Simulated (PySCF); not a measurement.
F₄Nb, charge +1, singlet, geometry from GFN2-xTB (such geometries of metal compounds can be far from the true shape) (the multiplicity is a formal guess) (core potentials on Nb).

Input for PySCF:
```python
from pyscf import gto, scf, dft

mol = gto.M(
    atom='''
Nb    0.000000    0.000000    0.000000
F     1.172470    0.826554   -1.022711
F     0.841746   -1.105257    1.083367
F    -1.122575   -0.908216   -1.009347
F    -0.891640    1.186919    0.948691
''',
    basis='def2-svp',
    ecp={'Nb': 'def2-svp'},
    charge=1,
    spin=0,
    verbose=4,
)

mf = dft.RKS(mol)
mf.xc = 'b3lyp'
mf.kernel()
```

Estimate the Mulliken (on the basis functions themselves) charges in atom order that B3LYP/def2-SVP in PySCF returns for this input.

Nb1 1.71, F2 -0.18, F3 -0.18, F4 -0.18, F5 -0.18

Estimate the nuclear repulsion energy that B3LYP/def2-SVP returns for this input.

229.9655 Eh

What HOMO-LUMO gap does B3LYP/def2-SVP give?

9.44 eV

Estimate the total energy that B3LYP/def2-SVP returns for this input.

-455.9844 Eh
